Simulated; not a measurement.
Born–Oppenheimer molecular dynamics of Cl₂H₃NSi (7 atoms, charge 0, multiplicity 1). It starts from a relaxed structure.

The calculation used RKS PBE/STO-3G.

```yaml
ensemble: NVT, Langevin thermostat
time_step: 2.5 fs
steps_asked: 40
set_temperature: 700 K
friction: 0.02 /fs
seed: 171878
```

First frame:

```xyz
7
Properties=species:S:1:pos:R:3
Si -0.050 0.051 0.004
H 0.192 0.110 1.442
Cl 1.851 -0.075 -0.955
N -1.047 1.397 -0.467
H -1.234 1.470 -1.500
H -0.667 2.329 -0.156
Cl -1.110 -1.699 -0.499
```

What does the run give?

The run went to its last step.

```
steps done                                               : 40
time covered                                             : 100 fs
mean temperature over the second half                    : 26015 K
spread of the potential energy over the second half      : 274.1 meV per atom
mean potential energy of the second half above the start : 2139.2 meV per atom
```

The temperature shot up to 95000 K, far beyond the bath's, so the integration failed: the time step of 2.5 fs is too long for the fastest motions that this run met, and the later frames carry no physical meaning.

What happens to the structure?

Parted: Si1–H2 1.46 → 2.62 Å, N4–H5 1.05 → 25.39 Å, N4–H6 1.05 → 55.39 Å. Joined: H2–N4 2.61 → 0.94 Å. It ends as Cl2HNSi + H + H. Pairs count as bonded within 1.25 times the sum of covalent radii (0.12 Å more for H–H). This is one draw of velocities; another would differ in detail.

How do temperature and energy run in time?


| time (fs) | T (K) | potential energy less start (eV) |
| --- | --- | --- |
| 0 | 600 | 0.000 |
| 2.5 | 659 | 0.656 |
| 5 | 886 | 1.639 |
| 7.5 | 319 | 2.258 |
| 10 | 1839 | 0.631 |
| 12.5 | 18988 | 8.426 |
| 15 | 94550 | 7.731 |
| 17.5 | 84998 | 8.040 |
| 20 | 77928 | 7.854 |
| 22.5 | 69680 | 8.321 |
| 25 | 62028 | 8.510 |
| 27.5 | 56082 | 8.938 |
| 30 | 50918 | 8.800 |
| 32.5 | 45729 | 9.544 |
| 35 | 42318 | 9.974 |
| 37.5 | 37244 | 10.727 |
| 40 | 34396 | 9.886 |
| 42.5 | 30493 | 10.605 |
| 45 | 28991 | 10.575 |
| 47.5 | 25164 | 11.680 |
| 50 | 24335 | 11.013 |
| 52.5 | 23592 | 9.246 |
| 55 | 27292 | 13.811 |
| 57.5 | 54493 | 15.340 |
| 60 | 47727 | 15.808 |
| 62.5 | 42678 | 15.918 |
| 65 | 37643 | 16.059 |
| 67.5 | 34369 | 16.215 |
| 70 | 30931 | 16.416 |
| 72.5 | 28066 | 16.563 |
| 75 | 24754 | 16.703 |
| 77.5 | 23359 | 16.805 |
| 80 | 21213 | 16.814 |
| 82.5 | 19788 | 16.598 |
| 85 | 18856 | 16.052 |
| 87.5 | 18021 | 14.896 |
| 90 | 16742 | 14.183 |
| 92.5 | 15330 | 13.528 |
| 95 | 13986 | 14.494 |
| 97.5 | 12231 | 14.107 |
| 100 | 10909 | 13.892 |

Time of the run: 70 s on 1 thread of AMD EPYC 7R43 64-Core Processor (Zen 3), with other jobs on the host, peak memory 0.1 GiB.
